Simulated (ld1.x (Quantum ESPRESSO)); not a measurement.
## Er (Z = 68): excitation energies, all-electron against PAW

erbium, PAW, made with ld1.x (Quantum ESPRESSO) 7.5 (LDA (PZ), scalar-relativistic). Core [Kr] 4d10, reference 4f12 5s2 5p6 5d0.5 6s1.5 6p0. Waves: 5s (bound): rcut 1.60, rcutus 2.00 bohr; 6s (bound): rcut 1.60, rcutus 2.00 bohr; 5p (bound): rcut 2.45, rcutus 2.90 bohr; 6p (bound, empty): rcut 2.45, rcutus 2.90 bohr; 5d (bound): rcut 3.35, rcutus 3.55 bohr; 5d channel at 5.1 Ry: rcut 3.35, rcutus 3.55 bohr; 4f (bound): rcut 1.10, rcutus 1.40 bohr; 4f channel at 3.2 Ry: rcut 1.10, rcutus 1.40 bohr. Local part: all-electron potential smoothed inside 1.55 bohr (lloc = -1). Core correction: Bessel-smoothed model core inside 0.80 bohr. Augmentation charge: BESSEL, radius 1.20 bohr.

Energies are relative to the spin-unpolarised reference configuration 4f12 5s2 5p6 5d0.5 6s1.5 6p0; without spin polarisation the order of configurations can differ from experiment. Not all tests gave a result: test run stopped at test 5 of 9 (negative rho), 1 before it not solved. Left out of the table: 4f11 5s2 5p6 5d1 6s1 6p0 (solver errors, printed error -5059 eV).

Its overlap operator is not positive definite in a basis up to 400 Ry (lowest eigenvalue p -0.73), so the file is unfit for use: the generalised eigenproblem breaks down once the basis is large enough, and its test numbers describe a broken file.

```
   valence configuration  charge  ΔE all-electron (eV)  error AE − PS (meV)
4f12 5s2 5p6 5d0 6s2 6p0       0                -1.469                 +2.5
4f12 5s2 5p6 5d0 6s1 6p0      +1                 5.136                 -2.0
4f12 5s2 5p6 5d0 6s0 6p0      +2                17.302                 -8.8
```

Levels in the configuration 4f12 5s2 5p6 5d0 6s1 6p0:

```tsv
level	all-electron (eV)	pseudo (eV)
4f	-10.023	-10.012
5s	-58.757	-58.775
5p	-33.243	-33.252
6s	-9.337	-9.339
```

The ghost test of this file was not conclusive.

The calculation behind this took 3 s of wall time on one thread (processor not recorded).
